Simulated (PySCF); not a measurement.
Spectra and structures to be paired. Method: PySCF 2.14.0, density-fitted response routines, TDDFT B3LYP/def2-SVPD, vertical, gas phase, core orbitals frozen in the response. Geometries: PBE0-D3(BJ)/def2-SVP; one conformer of each isolated species. Triplets are in the Tamm–Dancoff approximation. Ions are computed without counter-ions or solvent.

A. `C1=C(CC[CH+]1)C(F)F`
B. `O=COCC(=O)O`
C. `CS[SiH]1CCOCC1`

Lowest singlet levels (six at most, fewer where fewer were computed) with oscillator strengths:

1. 5.90 eV (f 0.002); 5.95 eV (f 0.000); 6.91 eV (f 0.002); 6.96 eV (f 0.028); 7.36 eV (f 0.049); 7.66 eV (f 0.002)
2. 5.38 eV (f 0.003); 6.02 eV (f 0.020); 6.22 eV (f 0.020); 6.46 eV (f 0.002); 6.62 eV (f 0.004); 6.66 eV (f 0.017); T1 5.06 eV
3. 4.25 eV (f 0.016); 5.16 eV (f 0.235); 5.52 eV (f 0.003); 5.84 eV (f 0.002); 5.99 eV (f 0.046); 6.07 eV (f 0.003); T1 3.10 eV

Question: Match each spectrum to its molecule.

Answer: 1 = B, 2 = C, 3 = A.
- A: S1 at 4.25 eV, HOMO→LUMO (50%), HOMO-1→LUMO (48%); Löwdin shares by element: HOMO carbon 47% or more, fluorine 11% or more (atoms not listed hold the other 42%); LUMO carbon 75% or more (atoms not listed hold the other 25%); HOMO -14.30 and LUMO -9.15 eV.
- B: S1 at 5.90 eV, HOMO→LUMO+1 (50%), HOMO-1→LUMO+1 (46%); Löwdin shares by element: HOMO oxygen 72% or more, carbon 6% or more (atoms not listed hold the other 22%); LUMO (one of a set within 0.03 eV) carbon 46% or more, oxygen 41% or more; HOMO -8.34 and LUMO -0.61 eV.
- C: S1 at 5.38 eV, HOMO→LUMO (96%); Löwdin shares by element: HOMO sulfur 67%, carbon 10% or more, silicon 8% (atoms not listed hold the other 15%); LUMO sulfur 38%, carbon 15% or more, silicon 10%, hydrogen 6% or more (atoms not listed hold the other 30%); HOMO -6.54 and LUMO -0.07 eV.

Cost: 3 timed runs behind this (TDDFT B3LYP/def2-SVPD; inputs of 11 to 20 atoms) took 27 s to 7.1 min of wall time each, on one thread of Arm Neoverse N1 or Arm Neoverse V1 (where recorded). Some hosts were shared with other jobs, which can slow a run.
